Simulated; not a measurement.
Calculated with an electronic-structure code (gas phase, PBE0-D4/def2-TZVP geometries, no zero-point term in ΔE). CCSD(T)/CBS adds triple-zeta CCSD(T) − MP2 to the extrapolated MP2 energy (def2 sets, frozen cores). This one scheme is used for every species. Elements past krypton have def2 core potentials. For Sb outer-core shells are correlated without core-valence functions, which leaves a few kJ/mol of doubt a bond. One conformer a species, not always the lowest.

`CS[SiH](N)F` + `[OH][SbH2]` → `N[SiH](F)[O][SbH2]` + CH₃SH  (ligand exchange at the Si–S bond)

`CS[SiH](N)F`:

```xyz
11

C     0.963   -1.507    1.183
S     0.478    0.244    1.227
Si   -0.642    0.391   -0.556
N    -0.705    2.033   -0.944
F     0.085   -0.544   -1.641
H     0.096   -2.156    1.300
H     1.637   -1.663    2.025
H     1.483   -1.742    0.256
H    -2.026   -0.127   -0.493
H    -1.465    2.434   -1.467
H     0.097    2.637   -0.890
```

`[OH][SbH2]`:

Cartesian coordinates in Å:
```
O -0.450 -1.117 -0.101
Sb 0.712 0.466 0.092
H 0.086 -1.914 -0.093
H -0.059 1.346 -1.159
H -0.289 1.219 1.261
```

`N[SiH](F)[O][SbH2]`:

Cartesian coordinates in Å:
```
N -0.377 -1.473 0.386
Si 0.821 -0.315 0.761
F 2.170 -0.956 0.195
O 0.459 1.088 0.048
Sb -0.316 1.298 -1.764
H -0.143 -2.452 0.362
H -1.335 -1.332 0.662
H 1.060 -0.027 2.189
H -0.389 3.002 -1.591
H -1.949 1.166 -1.248
```

CH₃SH:

```xyz
6

C     0.455    0.074    0.169
S    -0.820   -0.777   -0.786
H     0.587    1.102   -0.167
H     1.382   -0.470   -0.010
H     0.239    0.050    1.236
H    -1.843    0.020   -0.442
```

```
             species  SCS-MP2/def2-QZVPP energy (Eh)
       `CS[SiH](N)F`                      -883.00562
        `[OH][SbH2]`                      -316.70105
`N[SiH](F)[O][SbH2]`                      -761.56955
               CH₃SH                      -438.16463
```

Work out ΔE.

ΔE = (-761.56955) + (-438.16463) − (-883.00562) − (-316.70105) = -0.02751 Eh = -17.3 kcal/mol. CCSD(T)/CBS gives -16.3 kcal/mol.

Largest T1 diagnostic among the species: 0.014.

From PBE to PBE0 (25 % exact exchange), in def2-TZVPP and without D4, ΔE moves by −1.4 kcal/mol. In def2-TZVPP, CCSD(T) changes the Hartree–Fock value by +3.2 kcal/mol (the triples alone add +0.8 kcal/mol) and MP2 changes it by +4.0 kcal/mol.

Wall-clock times of runs on species here (5 to 11 atoms): PBE0-D4/def2-TZVPP single point (4 runs), 0.35 to 3.9 s each on 2 to 4 threads; CCSD(T)/def2-QZVPP single point, 14 s on 4 threads; PBE0-D4/def2-TZVP relaxation (4 runs), 2.7 to 73 s each on 2 to 4 threads; MP2/def2-QZVPP single point (3 runs), 4.6 to 25 s each on 2 to 4 threads; PBE0-D4/def2-TZVP vibrational analysis (3 runs), 7.5 s to 3.2 min each on 2 to 4 threads; CCSD(T)/def2-TZVPP single point (4 runs), 1.4 s to 5.7 min each on 2 to 4 threads. They ran on Arm Neoverse V1 or Intel Xeon 6975P-C. The hosts were shared, so the times are rough. The program was a development build.
